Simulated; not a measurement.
Values are calculated unless marked as measured or tabulated.
All-electron atom: Np70+ in [Ar] 3d5 (the NIST ground configuration).

Code: a radial shooting solver on a logarithmic mesh with Libxc functionals. Model: non-relativistic Kohn-Sham, TPSS, spin-polarised, spherical densities, point nucleus; open shells are filled with parallel spins first (spin-orbit coupling, left out, can overturn this in heavy ions); meta-GGA in the generalised Kohn-Sham scheme; relativity is left out, which matters for an element this heavy.

Energy parts (hartree):
| part | energy |
|---|---|
| total | -21158.3730 |
| kinetic | 21157.1641 |
| electron-nucleus | -44585.1189 |
| Hartree | 2516.5194 |
| exchange-correlation | -246.9376 |

Orbitals (lengths in bohr, moments of r in powers of bohr):
| orbital | occ. | eigenvalue (hartree) | <r^2> |
|---|---|---|---|
| 1s up | 1 | -3969.277 | 0.0003528 |
| 1s down | 1 | -3969.275 | 0.0003528 |
| 2s up | 1 | -843.3724 | 0.005348 |
| 2s down | 1 | -842.0637 | 0.005339 |
| 2p up | 3 | -823.4914 | 0.003925 |
| 2p down | 3 | -822.5382 | 0.003915 |
| 3s up | 1 | -333.1268 | 0.02951 |
| 3s down | 1 | -331.9688 | 0.02963 |
| 3p up | 3 | -324.5929 | 0.02663 |
| 3p down | 3 | -323.2579 | 0.02676 |
| 3d up | 5 | -310.1880 | 0.01968 |
| 3d down | 0 | -308.3621 | 0.01980 |

The highest occupied level is 3d up at -8440.6 eV. For comparison, the ionisation energy in NIST's Atomic Spectra Database is 8480 eV (theoretical). In exact Kohn-Sham theory the highest level is minus the ionisation energy; the functional's error, spin-orbit coupling or QED terms that a run lacks, the filling of open shells and the uncertainty of a tabulated value can all part the two. Virial ratio -V/T = 2.00006. The density falls to 0.001 e/bohr^3 at r = 0.50 bohr. Summed over all electrons, <r^2> = 0.3526 bohr^2, which gives a Langevin (diamagnetic) susceptibility term of -0.279 x 10^-6 cm^3/mol. The spin density at the nucleus is -25.89 e/bohr^3 (1s -1.23, 2s -82.29, 3s 57.63).

Timing: the run behind this took 0.1 s of wall time on one thread (processor not recorded).
